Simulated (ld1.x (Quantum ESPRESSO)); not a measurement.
Values are calculated unless marked as measured or tabulated.
# Pseudopotentials across the periodic table

Generated with ld1.x 7.5 (TM, RRKJ, ultrasoft, PAW), atompaw 4.2 or ONCVPSP 4.0.1. The cutoff is in Ry: for ld1.x and atompaw files where the sum of valence levels is converged to 10 mRy in a Bessel basis, for ONCV files where the hardest occupied wave has 1 mHa per electron of residual kinetic energy. The error is the largest all-electron minus pseudo excitation energy over each file’s own test configurations (ionisations up to +4, promotions, holes and added fractions of an electron), all of which were solved. The labels leave out finer settings (local radius, basis sizes, second energies), which also bear on the numbers. Spin-polarised tests are not counted. The rows are a selection from randomly drawn settings: files with unsolved tests, undetermined cutoffs or missed reference levels are left out.

A true bound ghost makes a file unfit for plane-wave use even where its test errors are small: the radial tests pick states by their node count and pass the ghost by.

```csv
element,potential,cutoff (Ry),largest error (meV),bound ghosts
He,"RRKJ, PBEsol, scalar-relativistic, rc 0.55/0.45 (sp), local s, core correction no, reference 1s2",140,+2.7,none
Ga,"TM, PBEsol, non-relativistic, rc 2.00/2.35/2.50 (spd), local s, core correction yes, reference 4s1.5 4p1.5",12,-120,none
I,"TM, PBE, scalar-relativistic, rc 1.50/1.45/0.85 (spd), local smoothed, core correction yes, reference 4d10 5s2 5p4.5",160,-272,"s, p"
Po,"TM semilocal, BLYP, scalar-relativistic, rc 1.85/2.25/1.80 (spd), local d, core correction yes, reference 5d10 6s2 6p3.5",60,-171,none
```

(1) Fill in the row for C: TM, LDA (PZ), scalar-relativistic, rc 0.90/2.60/2.55 (spd), local s, core correction yes, reference 2s2 2p0.

(2) Fill in the row for He: RRKJ, PBEsol, scalar-relativistic, rc 0.55/0.50 (sp), local s, core correction no, reference 1s2.

(3) Fill in the row for B: TM semilocal, LDA (PZ), scalar-relativistic, rc 1.05/2.80 (sp), local s, core correction yes, reference 2s1.75 2p1.25.

Results:

(1) cutoff 70 Ry, largest error +1310 meV, bound ghosts: none.

(2) cutoff 140 Ry, largest error +2.7 meV, bound ghosts: none.

(3) cutoff 40 Ry, largest error +255 meV, bound ghosts: none.

Run times: 7 timed runs behind this needed 0.4 to 2.1 s of wall time each (median 1.7 s), on one thread (processor not recorded).
